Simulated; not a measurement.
Ideal-gas functions of CH5BOSi, SMILES `B[SiH2]C=O` at 400 K and 1 bar, from a frequency run at PBE0-D4/def2-TZVP.

Molar mass 71.95 g/mol, point group C1 (symmetry number 1), electronic degeneracy 1, moments of inertia 38.12, 158.599, 175.862 u Å². Harmonic wavenumbers (cm⁻¹, unscaled): 51, 125, 168, 293, 403, 536, 582, 641, 725, 780, 900, 906, 931, 1165, 1381, 1780, 2181, 2243, 2591, 2682, 2816.

Use S(trans) = R[1.5 ln M + 2.5 ln T − 1.1517]; rotational temperatures θ = 24.2544 K / I; S(rot) = R[ln(√π/σ · √(T³/θAθBθC)) + 1.5]; for each mode x = 1.438777 ν̃/T, S = R[x/(eˣ − 1) − ln(1 − e⁻ˣ)] and H = RT x/(eˣ − 1); 1 cm⁻¹ = 0.0119627 kJ/mol; R = 8.31446 J/(mol·K).

Question: By hand: the entropy, in J/(mol·K).

Answer: Translation 168.3. Rotation: θ = 0.6363, 0.1529, 0.1379 K, giving 109.9. Vibration, mode by mode: 22.43, 15.03, 12.63, 8.25, 5.92, 4.04, 3.54, 3.00, 2.36, 2.02, 1.43, 1.41, 1.31, 0.66, 0.35, 0.10, 0.03, 0.02, 0.01, 0.01, 0.00, in all 84.5. Electronic 0.0. Sum 362.7 J/(mol·K).

Question: By hand: H − E and G − E in kJ/mol, counted from the electronic energy.

Answer: Zero-point energy ½ × 23880 × 0.0119627 = 142.8; thermal vibration 17.3; translation, rotation and pV give 4 RT = 13.3. H − E = 173.4 kJ/mol, and G − E = 173.4 − 400 × 362.7/1000 = 28.3 kJ/mol.

Vibration gives 23 % of the entropy, 37.5 J/(mol·K) of it from the modes under 150 cm⁻¹: soft modes count most, and the harmonic formula is weakest for them. The sum counts one conformer and one mirror image; others add a mixing term.

Wall times of runs on this molecule (9 atoms): PBE0-D4/def2-TZVP relaxation, 95 s; PBE0-D4/def2-TZVP vibrational analysis, 1.9 min. They ran on 2 threads of Arm Neoverse V1. The hosts were shared, so the times are rough. The program was a development build.
